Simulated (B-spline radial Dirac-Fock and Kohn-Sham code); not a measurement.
Atomic thorium: differential elastic cross section for electrons at 80 eV

Method: relativistic (Dirac) partial waves in the static field of the Dirac-Fock atom with Furness-McCarthy exchange, without polarisation or absorption potentials. Computed with a radial B-spline solver. Below a few hundred eV the neglected polarisation potential matters, most of all at small angles.

```csv
θ (°),dσ/dΩ (a₀²/sr),Sherman function
0,210,0.000
0.5,210,0.000
1,209,0.001
2,204,0.001
4,188,0.002
8,134,0.004
12,78.2,0.007
16,37.8,0.009
24,4.82,-0.027
32,0.786,-0.310
45,2.87,0.058
60,1.05,0.332
75,0.659,-0.053
90,1.61,-0.202
105,1.12,-0.187
120,1.87,0.040
135,1.33,0.114
150,0.278,-0.124
165,5.50,-0.028
180,10.3,0.000
```

Problem. What integrated cross sections go with this distribution?

Solution. The total elastic cross section is 47.4 a₀², the first transport cross section 20.5 a₀² and the second, weighted with (3/2) sin²θ, 18.6 a₀². The mean deflection is ⟨1 − cos θ⟩ = 0.434, and 22 % of the collisions scatter beyond 90°.

On this grid of angles the cross section has minima near 32°, 75°, 105°, 150°, from interference among the few low partial waves with large phase shifts.

Phase shifts modulo π (rad) for κ = −1 to −5: 0.004, 0.559, 0.783, 0.239, -1.431.
